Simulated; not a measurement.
`CB(Cl)N=C=O` + HCl → `CB(Cl)Cl` + `N=C=O` at 700 K and 1 bar (ligand exchange at a B–N bond).

Computed with an electronic-structure code on PBE0-D4/def2-TZVP structures; ΔE is electronic, products minus reactants. CBS: MP2 limit from def2 TZ/QZ plus the TZ coupled-cluster correction, frozen cores. This one scheme is used for every species. Each species was taken in one conformer, which may not be the lowest.

```json
{"species": "`CB(Cl)N=C=O`", "CCSD(T)/CBS energy (Eh)": "-692.44878", "H − E (kJ/mol)": "218.4", "S (J/(mol·K))": "467.9"}
{"species": "HCl", "CCSD(T)/CBS energy (Eh)": "-460.38127", "H − E (kJ/mol)": "38.4", "S (J/(mol·K))": "211.8"}
{"species": "`CB(Cl)Cl`", "CCSD(T)/CBS energy (Eh)": "-984.30310", "H − E (kJ/mol)": "168.0", "S (J/(mol·K))": "399.9"}
{"species": "`N=C=O`", "CCSD(T)/CBS energy (Eh)": "-168.51995", "H − E (kJ/mol)": "89.3", "S (J/(mol·K))": "283.6"}
```

H − E and S are ideal-gas, rigid-rotor, harmonic terms from PBE0-D4/def2-TZVP, for one conformer and one mirror image of each species. 1 Eh = 2625.50 kJ/mol, R = 8.31446 J/(mol·K).

**Question.** By hand: ΔE, ΔH, ΔS and ΔG.

**Answer.** ΔE = (-984.30310) + (-168.51995) − (-692.44878) − (-460.38127) = 0.00700 Eh = 18.4 kJ/mol. Δ(H − E) = 168.0 + 89.3 − 218.4 − 38.4 = 0.5, so ΔH = 18.9 kJ/mol. ΔS = 399.9 + 283.6 − 467.9 − 211.8 = 3.8 J/(mol·K). ΔG = 18.9 − 700 × (3.8)/1000 = 16.2 kJ/mol.

**Question.** By hand: the equilibrium constant, and the temperature at which ΔG would vanish if ΔH and ΔS stayed fixed.

**Answer.** log₁₀ K = −ΔG/(RT ln 10) = -1.2. ΔG = 0 at ΔH/ΔS = 4974 K, far beyond where these terms or the molecules hold.

The number of gas molecules stays the same, so ΔS is small and ΔH decides. A doubt of 5 kJ/mol in ΔE shifts log₁₀ K by 0.4 here. Other conformers and mirror images would add mixing entropy, several J/(mol·K) or more a flexible species. Modes under 60 cm⁻¹, often nearly free rotors, make the harmonic entropy too high. These are equilibria of isolated gas molecules and say nothing of rates. Largest T1 diagnostic: 0.018 (customary marks: 0.02 for closed shells, 0.045 for open ones).

Wall times of runs on species here (2 to 9 atoms): PBE0-D4/def2-TZVP relaxation (4 runs), 0.65 s to 2.7 min each; PBE0-D4/def2-TZVP vibrational analysis (4 runs), 1.5 s to 2.2 min each. They ran on 2 to 4 threads of Arm Neoverse V1 (where recorded). Some hosts were shared, and the program was a development build.
